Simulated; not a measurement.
Results of a calculation; reference values are marked as such.
All-electron atom: neutral bohrium in [Rn] 5f14 6d4.5 7s2 7p0.5 (fractional occupations, a model configuration). Level of theory: scalar-relativistic Kohn-Sham, r2SCAN, spin-polarised, spherical densities, finite nucleus; open shells are filled with parallel spins first (spin-orbit coupling, left out, can overturn this in heavy ions); meta-GGA in the generalised Kohn-Sham scheme; Fermi nuclear charge, rms radius 5.97 fm (estimated from 0.836 A^(1/3) + 0.57 fm) (a radial shooting solver on a logarithmic mesh with Libxc functionals).

Normalised radial functions P(r) = r R(r), r in bohr:

```
   r/bohr * 7p up (the largest magnitude, 0.521, reaches the edge; | marks zero)
0.0007707                             *
 0.001266                             *
 0.002062                             *
 0.003386                             *
  0.00556                             |*
  0.00913                             |*
  0.01499                             | *
  0.02442                             |  *
  0.04011                             |*
  0.06586                          *  |
   0.1082                          *  |
   0.1776                             |   *
   0.2916                             |*
   0.4751                      *      |
   0.7802                             |     *
    1.281                             |        *
    2.104                *            |
    3.455  *                          |
    5.628          *                  |
    9.242                       *     |
    15.18                            *|
```

7p up: eigenvalue -1.866 eV, 5 radial nodes at r = 0.0484, 0.137, 0.306, 0.657, 1.62 bohr, <r> = 4.48 bohr, 90 % of the charge inside 6.90 bohr.

Timing: the calculation behind this took 0.46 s on one thread (processor not recorded).
